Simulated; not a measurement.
Computed with an electronic-structure code on PBE0-D4/def2-TZVP structures; ΔE is electronic, products minus reactants. CCSD(T)/CBS is the MP2 limit (def2-TZVPP, def2-QZVPP) plus CCSD(T) − MP2 in def2-TZVPP, frozen cores. This one scheme is used for every species. DFT in def2-TZVPP. B3LYP here is the variant with VWN-RPA as its local correlation; programs differ in this. One conformer a species, not always the lowest.

`C[Si](O)(S)BF` + `FCCl` → `FBCF` + `C[Si](O)(S)Cl`  (formal exchange of groups at a B–Si bond)

```
        species  B3LYP energy (Eh)
`C[Si](O)(S)BF`         -929.62397
         `FCCl`         -599.43480
         `FBCF`         -264.60772
`C[Si](O)(S)Cl`        -1264.52486
```

Task: Work out ΔE.

Result: ΔE = (-264.60772) + (-1264.52486) − (-929.62397) − (-599.43480) = -0.07381 Eh = -46.3 kcal/mol. CCSD(T)/CBS gives -47.7 kcal/mol.

Largest T1 diagnostic among the species: 0.013.

From PBE to PBE0 (25 % exact exchange), in def2-TZVPP and without D4, ΔE moves by −2.5 kcal/mol.

Wall-clock times of runs on species here: PBE0-D4/def2-TZVP vibrational analysis (2 runs), 9.5 to 57 s each. They ran on 2 to 4 threads of Arm Neoverse V1 or Arm Neoverse V2. Shared hosts; development build.
